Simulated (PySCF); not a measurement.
# Heteronuclear NMR

Molfile (atoms numbered from 1):
```
C6H12OSi
     RDKit          3D

 20 20  0  0  0  0  0  0  0  0999 V2000
    2.6194   -1.0867   -0.8024 C   0  0  0  0  0  0  0  0  0  0  0  0
    1.2729   -0.8600   -0.1687 C   0  0  0  0  0  0  0  0  0  0  0  0
    0.7190   -1.7172    0.4951 O   0  0  0  0  0  0  0  0  0  0  0  0
    0.6427    0.4368   -0.4007 C   0  0  2  0  0  0  0  0  0  0  0  0
    0.1189    1.1796    0.8157 C   0  0  0  0  0  0  0  0  0  0  0  0
   -0.8439    0.5173   -0.0985 C   0  0  1  0  0  0  0  0  0  0  0  0
   -1.6591    1.3930   -1.0158 C   0  0  0  0  0  0  0  0  0  0  0  0
   -1.6708   -1.0812    0.5240 Si  0  0  0  0  0  4  0  0  0  0  0  0
    2.5055   -1.0942   -1.8852 H   0  0  0  0  0  0  0  0  0  0  0  0
    3.2970   -0.2775   -0.5396 H   0  0  0  0  0  0  0  0  0  0  0  0
    3.0339   -2.0375   -0.4790 H   0  0  0  0  0  0  0  0  0  0  0  0
    1.0616    1.0416   -1.1962 H   0  0  0  0  0  0  0  0  0  0  0  0
    0.3159    0.7327    1.7789 H   0  0  0  0  0  0  0  0  0  0  0  0
    0.2178    2.2570    0.8008 H   0  0  0  0  0  0  0  0  0  0  0  0
   -2.5641    1.7215   -0.5090 H   0  0  0  0  0  0  0  0  0  0  0  0
   -1.1010    2.2760   -1.3279 H   0  0  0  0  0  0  0  0  0  0  0  0
   -1.9550    0.8392   -1.9049 H   0  0  0  0  0  0  0  0  0  0  0  0
   -1.5403   -2.1740   -0.4334 H   0  0  0  0  0  0  0  0  0  0  0  0
   -1.3740   -1.3521    1.9229 H   0  0  0  0  0  0  0  0  0  0  0  0
   -3.1017   -0.7037    0.4789 H   0  0  0  0  0  0  0  0  0  0  0  0
  1  2  1  0
  2  3  2  0
  2  4  1  0
  4  5  1  0
  5  6  1  0
  6  7  1  6
  6  8  1  0
  6  4  1  0
  1  9  1  0
  1 10  1  0
  1 11  1  0
  4 12  1  6
  5 13  1  0
  5 14  1  0
  7 15  1  0
  7 16  1  0
  7 17  1  0
  8 18  1  0
  8 19  1  0
  8 20  1  0
M  END
```

Method: coordinates at the GFN2-xTB level, shielding tensors at PBE0/pcSseg-1 (GIAO), in PySCF 2.14.0 with density-fitted response routines (one computed conformer, non-relativistic Hamiltonian, rapidly exchanging positions averaged, gas phase).

(1) Where does ²⁹Si resonate?

(2) Where does ¹⁷O resonate?

Answers

(1) 
```
atoms               environment  σ (ppm)  δ (ppm)
  Si8  silicon bonded to C, 3 H    410.4    -57.4
```

Shieldings were converted by a linear fit to measured shifts: ²⁹Si (scatter 8.9 ppm rms, 25.8 ppm with the 6 outliers that the fit left out vs TMS, solution or neat liquid). Occasional misses reach two or three times the rms, and more in compound classes unlike the fitted ones.

On a 300 MHz spectrometer ²⁹Si resonates near 59.6 MHz, so 1 ppm is 59.6 Hz.

(2) 
| atoms | environment | σ (ppm) | δ (ppm) |
| --- | --- | --- | --- |
| O3 | ketone oxygen | -256.2 | 500.0 |

Shieldings were converted by a linear fit to measured shifts: ¹⁷O (scatter 10.7 ppm rms, 12.2 ppm with the 3 outliers that the fit left out vs liquid water, solution or neat liquid). Occasional misses reach two or three times the rms, and more in compound classes unlike the fitted ones.

On a 500 MHz spectrometer ¹⁷O resonates near 67.8 MHz, so 1 ppm is 67.8 Hz.

Timing: the PBE0/pcSseg-1 NMR shielding run behind this (20 atoms in its input) needed 65 s on one thread of Arm Neoverse N1, with a peak memory of 0.93 GiB. The host was shared with other jobs.
